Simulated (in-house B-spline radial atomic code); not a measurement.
A run on Co- that did not converge. Method: scalar-relativistic (X2C) CAM-B3LYP, spin-polarised, spherical fractional occupations, Fermi nucleus of rms radius 3.7875 fm; computed with a B-spline radial code for spherical atoms.

Command:
```bash
python run_scf.py task.json out
```
Settings (nuclear radius in fm, mass in u):
```
Z                27
configuration    [Ar] 3d8 4s2
hamiltonian      x2c
method           camb3lyp
spin_polarised   True
nucleus          fermi
rms_radius       3.7875
atomic_mass      58.93319
speed_of_light   137.035999084
```

First and last ten iterations of the last attempt (damped for 15 steps, keeping 80 % of the old Fock matrix, then DIIS):
```
 iter        energy (Eh)    residual
    1       -1391.426433    3.27e-01
    2       -1389.525885    3.26e-01
    3       -1391.976048    1.76e-01
    4       -1392.917891    8.10e-02
    5       -1390.829129    1.24e-01
    6       -1392.641289    1.05e-01
    7       -1393.076472    4.18e-02
    8       -1393.187843    1.36e-02
    9       -1390.778783    1.37e-01
   10       -1392.747397    8.88e-02
  111       -1390.689786    1.34e-01
  112       -1393.125525    3.13e-02
  113       -1393.128687    3.07e-02
  114       -1390.624591    1.37e-01
  115       -1390.622944    1.37e-01
  116       -1390.624605    1.37e-01
  117       -1390.639629    1.37e-01
  118       -1390.636388    1.37e-01
  119       -1390.655482    1.36e-01
  120       -1390.639740    1.36e-01
 not converged after 120 iterations
```

The smallest residual met was 1.4e-02; the threshold is about 3e-07. No energy from this run should be used.Radii and densities under X2C are those of the two-component orbitals, without the picture-change correction, which makes inner s shells of heavy atoms about 5 % too small.

Timing: the run behind this lasted 15 s of wall time on one thread (processor not recorded).
